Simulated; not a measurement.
Results of a calculation; reference values are marked as such.
The seaborgium ion Sg45+, 61 electrons, occupied as [Kr] 4d10 4f14 5s1 (not the ground configuration). Code: a radial shooting solver on a logarithmic mesh with Libxc functionals. Model: scalar-relativistic Kohn-Sham, BLYP, spin-unpolarised, spherical densities, finite nucleus; Fermi nuclear charge, rms radius 5.97 fm (estimated from 0.836 A^(1/3) + 0.57 fm).

Normalised radial functions P(r) = r R(r), r in bohr:

r              4s       5s
0.001308   0.5365   0.3175
0.00169    0.5958   0.3525
0.002183   0.6484   0.3835
0.002797   0.6855   0.4052
0.003613   0.6984   0.4126
0.004668   0.6711   0.3959
0.006029   0.5861   0.3449
0.007788   0.4257   0.2491
0.009981   0.1874   0.1072
0.01289   -0.1394  -0.0869
0.01665   -0.5122  -0.3074
0.02151   -0.8476  -0.5034
0.02757   -1.0106  -0.5935
0.03561   -0.8613  -0.4934
0.046     -0.3023  -0.1482
0.05942    0.5548   0.3640
0.07676    1.3038   0.7772
0.09836    1.3771   0.7355
0.1271     0.4565   0.0735
0.1641    -1.0872  -0.8324
0.212     -2.2376  -1.1242
0.2717    -2.2633  -0.3129
0.3509    -1.4232   1.0946
0.4533    -0.5530   1.8342
0.5856    -0.1231   1.4056
0.7564    -0.0138   0.5756
0.9694    -0.0007   0.1276
1.252     0.0000   0.0118

4s: eigenvalue -3998.9 eV, 3 radial nodes at r = 0.0116, 0.0506, 0.138 bohr, <r> = 0.250 bohr, 90 % of the charge inside 0.357 bohr. 5s: eigenvalue -2041.2 eV, 4 radial nodes at r = 0.0116, 0.0498, 0.130, 0.288 bohr, <r> = 0.464 bohr, 90 % of the charge inside 0.645 bohr.

Cost: the run behind this took 0.13 s (wall time) on one thread (processor not recorded).
